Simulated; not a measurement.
Isolated molecules relaxed with PBE0-D4/def2-TZVP; ΔE leaves out vibrations. CCSD(T)/CBS is the MP2 limit (def2-TZVPP, def2-QZVPP) plus CCSD(T) − MP2 in def2-TZVPP, frozen cores. This one scheme is used for every species. DFT in def2-TZVPP. B3LYP here is the variant with VWN-RPA as its local correlation; programs differ in this. For Ti outer-core shells are correlated without core-valence functions, which leaves a few kJ/mol of doubt a bond. Scalar relativity is left out up to krypton. Each species was taken in one conformer, which may not be the lowest.

Consider the formal hydrolysis of a Ti–F bond: `CC1=CC(C(F)(F)F)=[O+][Ti-]([F])([Cl])([Cl])[O]1` + H₂O → `CC1=CC(C(F)(F)F)=[O+][Ti-]([OH])([Cl])([Cl])[O]1` + H–F.

| level | ΔE (kJ/mol) | difference from CCSD(T)/CBS |
| --- | --- | --- |
| LDA (SPW92) | 39.1 | 9.2 |
| PBE-D4 | 42.6 | 12.7 |
| revPBE-D4 | 41.2 | 11.3 |
| BLYP-D4 | 42.3 | 12.4 |
| r2SCAN-D4 | 43.9 | 14.0 |
| B97M-V | 45.2 | 15.3 |
| PBE0-D4 | 38.8 | 8.9 |
| B3LYP-D4 | 39.6 | 9.7 |
| r2SCANh-D4 | 42.0 | 12.1 |
| r2SCAN0-D4 | 39.4 | 9.5 |
| BHLYP-D4 | 37.6 | 7.7 |
| CAM-B3LYP-D4 | 40.5 | 10.6 |
| ωB97X-V | 41.3 | 11.4 |
| ωB97M-V | 39.2 | 9.3 |
| B2PLYP | 37.9 | 8.0 |
| PBE-QIDH | 34.2 | 4.3 |
| PBE | 45.5 | 15.6 |
| revPBE | 47.9 | 18.0 |
| BLYP | 48.0 | 18.1 |
| r2SCAN | 44.9 | 15.0 |
| PBE0 | 41.4 | 11.5 |
| B3LYP | 44.1 | 14.2 |
| r2SCANh | 43.1 | 13.2 |
| r2SCAN0 | 40.6 | 10.7 |
| BHLYP | 41.2 | 11.3 |
| LC-ωPBE | 44.7 | 14.8 |
| RPA@PBE/def2-TZVPP | 33.6 | 3.7 |
| HF/def2-SVP | 34.1 | 4.2 |
| MP2/def2-SVP | 26.8 | -3.1 |
| CCSD/def2-SVP | 29.9 | 0.0 |
| CCSD(T)/def2-SVP | 29.6 | -0.3 |
| HF/def2-TZVPP | 42.7 | 12.8 |
| MP2/def2-TZVPP | 25.8 | -4.1 |
| SCS-MP2/def2-TZVPP | 29.0 | -0.9 |
| CCSD/def2-TZVPP | 32.6 | 2.7 |
| HF/def2-QZVPP | 44.1 | 14.2 |
| MP2/def2-QZVPP | 25.6 | -4.3 |
| HF/CBS(def2) | 44.3 | 14.4 |
| MP2/CBS(def2) | 24.6 | -5.3 |
| CCSD/CBS(def2) | 31.5 | 1.6 |
| CCSD(T)/CBS | 29.9 | 0 |

Largest T1 diagnostic among the species: 0.021, so the coupled-cluster value is less sure than usual.

In def2-TZVPP, CCSD(T) changes the Hartree–Fock value by −11.7 kJ/mol (the triples alone add −1.6 kJ/mol) and MP2 changes it by −17.0 kJ/mol. From PBE to PBE0 (25 % exact exchange), in def2-TZVPP and without D4, ΔE moves by −4.1 kJ/mol.

CCSD(T)/CBS has its own doubt, a few kJ/mol and more with outer-core shells, so smaller differences from it don't rank the levels.

Wall times of runs on species here (2 to 19 atoms): PBE0-D4/def2-TZVP vibrational analysis (2 runs), 0.8 to 1.2 s each on 2 threads; PBE-D4/def2-TZVPP single point (4 runs), 0.2 to 2.8 s each on 2 to 11 threads, plus one NVIDIA H100 GPU for 2 of the runs; wB97X-V/def2-TZVPP single point (4 runs), 0.4 to 3.5 s each on 2 to 11 threads, plus one NVIDIA H100 GPU for 2 of the runs; CCSD(T)/def2-TZVPP single point (4 runs), 0.25 s to 1.7 min each on 2 to 11 threads, plus one NVIDIA H100 GPU for 2 of the runs. The processor was AMD EPYC 7R13 (where recorded). Some hosts were shared, and the program was a development build.
